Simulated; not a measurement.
`CC(C)[NH][Al]([F])[F]` + `CCO` → `CC[O][Al]([F])[F]` + `CC(C)N`  (ligand exchange at the Al–N bond)

Isolated molecules relaxed with PBE0-D4/def2-TZVP; ΔE leaves out vibrations. CBS: MP2 limit from def2 TZ/QZ plus the TZ coupled-cluster correction, frozen cores. DFT in def2-TZVPP. B3LYP here is the variant with VWN-RPA as its local correlation; programs differ in this. One conformer a species, not always the lowest.

`CC(C)[NH][Al]([F])[F]`:

Z-matrix (Å, degrees):
```
C
C 1 1.521
H 1 1.094 2 110.3
H 1 1.093 2 111.0 3 120.3
H 1 1.093 2 111.1 3 -119.7
C 2 1.516 1 111.1 3 -60.2
N 2 1.455 1 110.8 3 63.4
H 2 1.100 1 107.8 3 -177.8
H 6 1.094 2 110.9 1 61.4
H 6 1.092 2 110.4 1 -58.1
H 6 1.092 2 111.6 1 -178.2
Al 7 1.751 2 133.3 1 -122.9
H 7 1.011 2 111.3 1 54.8
F 12 1.643 7 117.8 2 178.3
F 12 1.641 7 124.8 2 -2.2
```

`CCO`:

Cartesian coordinates in Å:
```
C -0.888 -0.110 0.183
C 0.534 0.400 0.096
O 1.460 -0.610 -0.248
H -1.567 0.687 0.499
H -0.959 -0.930 0.900
H -1.236 -0.474 -0.788
H 0.861 0.777 1.067
H 0.593 1.240 -0.612
H 1.201 -0.979 -1.096
```

`CC[O][Al]([F])[F]`:

Z-matrix (Å, degrees):
```
C
C 1 1.512
H 1 1.094 2 111.0
H 1 1.093 2 110.6 3 -120.6
H 1 1.093 2 110.5 3 119.8
O 2 1.406 1 112.6 3 61.4
H 2 1.095 1 110.1 3 -178.7
H 2 1.097 1 110.0 3 -61.0
Al 6 1.662 2 138.0 1 -44.8
F 9 1.635 6 119.3 2 175.6
F 9 1.640 6 123.0 2 -5.0
```

`CC(C)N`:

Z-matrix (Å, degrees):
```
C
C 1 1.517
H 1 1.094 2 111.2
H 1 1.093 2 110.1 3 119.6
H 1 1.092 2 111.0 3 -119.9
C 2 1.517 1 111.4 3 179.9
N 2 1.458 1 108.8 3 -60.1
H 2 1.104 1 107.8 3 61.7
H 6 1.094 2 111.2 1 -179.8
H 6 1.092 2 111.0 1 -59.9
H 6 1.093 2 110.1 1 60.5
H 7 1.013 2 110.6 1 60.0
H 7 1.013 2 110.6 1 178.4
```

```tsv
level	ΔE (eV)
B3LYP-D4	-0.41
ωB97M-V	-0.40
B2PLYP	-0.44
B3LYP	-0.44
HF/def2-TZVPP	-0.52
HF/CBS(def2)	-0.53
MP2/CBS(def2)	-0.42
CCSD/CBS(def2)	-0.43
```

What does CCSD(T)/CBS give? (An estimate is asked.)

The calculation gave: -0.41 eV. The listed levels differ from it by 0.00, 0.01, -0.03, -0.03, -0.11, -0.12, -0.01, -0.02 eV.

Largest T1 diagnostic among the species: 0.012.

In def2-TZVPP, CCSD(T) changes the Hartree–Fock value by +0.11 eV (the triples alone add +0.02 eV) and MP2 changes it by +0.10 eV. The D4 term adds +0.03 eV with B3LYP and +0.02 eV with PBE0; it sums over pairs of atoms, weighted by their polarisabilities, and B3LYP, whose exchange is more repulsive, gets the larger term.

CCSD(T)/CBS has its own doubt, a few kJ/mol and more with outer-core shells, so smaller differences from it don't rank the levels.

Wall-clock times of runs on species here (9 to 15 atoms): PBE0-D4/def2-TZVPP single point (4 runs), 2.2 to 2.7 s each on 2 to 4 threads, plus one NVIDIA H100 GPU for one of the runs; B97M-V/def2-TZVPP single point (3 runs), 5.5 to 8.5 s each on 2 to 4 threads; PBE0-D4/def2-TZVP relaxation (4 runs), 14 to 42 s each on 2 to 4 threads, plus one NVIDIA H100 GPU for one of the runs; PBE0-D4/def2-TZVP vibrational analysis (3 runs), 63 s to 2.4 min each on 2 to 4 threads. They ran on AMD EPYC 7R13 or Arm Neoverse V2 (where recorded). Some hosts and some GPUs were shared with other jobs. The program was a development build.
